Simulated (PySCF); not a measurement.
CHO2, SMILES [O-]C=O, charge -1. Heavy atoms are numbered as in [O:1]=[CH:2][O-:3]. Hydrogens are named by the atom that carries them.

Coordinates come from a PBE0-D3(BJ)/def2-TZVPD optimisation.

The numbers are results of PBE/def2-TZVPD in PySCF, not measurements.

Mulliken values depend strongly on the basis, most of all with diffuse functions as here. ESP charges are fitted to the potential on shells at 1.4 to 2.0 van der Waals radii. Atomic charges (e), one atom of each kind:

| atom | IAO | Mulliken | ESP fit | meta-Löwdin |
|---|---|---|---|---|
| O1 | -0.66 | -0.52 | -0.80 | -0.64 |
| C2 (CH) | 0.36 | -0.25 | 0.81 | 0.34 |
| H on C2 | -0.04 | 0.29 | -0.22 | -0.06 |
